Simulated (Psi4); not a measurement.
Psi4 was given this input:
```
memory 2 GB

molecule mol {
0 1
  B    -0.272685   -0.982499    0.335064
  H     0.051267   -1.978721   -0.210928
  F     0.461951   -0.618079    1.417806
  F    -1.596967   -0.802762    0.529509
  C     1.486130    0.301128   -1.098242
  O     0.099508    0.277289   -0.792696
  C    -0.366926    1.536829   -0.317643
  H     2.083019    0.499144   -0.203800
  H     1.746379   -0.677445   -1.495534
  H     1.674361    1.070393   -1.850434
  H    -0.214712    2.290901   -1.092510
  H     0.155262    1.826218    0.598009
  H    -1.428291    1.423524   -0.109084
}

set basis sto-3g
set reference rks

energy('pbe0')
print_variables()
```

Question: What is the computed number of basis functions (Psi4 with PBE0/STO-3G)?

Answer: 37

Question: Estimate the nuclear repulsion energy that PBE0/STO-3G returns for this input.

Answer: 266.0185 Eh

Question: Estimate the total energy that PBE0/STO-3G returns for this input.

Answer: -374.7343 Eh

Question: What dipole moment does PBE0/STO-3G give?

Answer: 4.48 D

Question: Roughly what does it cost on one core?

Answer: about 12 core-seconds (a rough figure).
